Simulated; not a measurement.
Polarisability of neutral francium, [Rn] 7s1, at imaginary frequency. Calculated with a radial shooting solver on a logarithmic mesh with Libxc functionals: non-relativistic Kohn-Sham, LB94 model potential, spin-polarised, spherical densities, point nucleus; open shells are filled with parallel spins first (spin-orbit coupling, left out, can overturn this in heavy ions); relativity is left out, which matters for an element this heavy. Response by self-consistent Sternheimer equations with the Hartree and adiabatic LDA kernel.

w (hartree)  alpha1(iw) (bohr^3)  alpha2(iw) (bohr^5)
0.00266                    323.2                22900
0.0143                     306.8                14620
0.0360                     240.2                 7152
0.0697                     145.6                 4298
0.118                      79.70                 2608
0.186                      46.34                 1487
0.280                      29.80                824.8
0.413                      20.26                458.9
0.605                      13.62                255.9
0.892                      8.614                139.1
1.35                       5.034                70.72
2.12                       2.706                32.16
3.59                       1.286                12.38
6.94                      0.4726                3.632
17.5                      0.1090               0.6153

Static values: alpha1 = 323.8 bohr^3 (47.99 angstrom^3; uncoupled 403.4), alpha2 = 23460 bohr^5, alpha3 = 321500 bohr^7. C6 = 5246, C8 = 1050000, triple-dipole C9 = 1196000 atomic units. One-pole (London) frequency 4 C6 / (3 alpha1^2) = 0.067 hartree, against 0.158 for minus the highest occupied eigenvalue. Recommended static value: 317.8 bohr^3 (Schwerdtfeger and Nagle, 2023 table).

Timing: the calculation behind this took 2.4 s on one thread (processor not recorded).
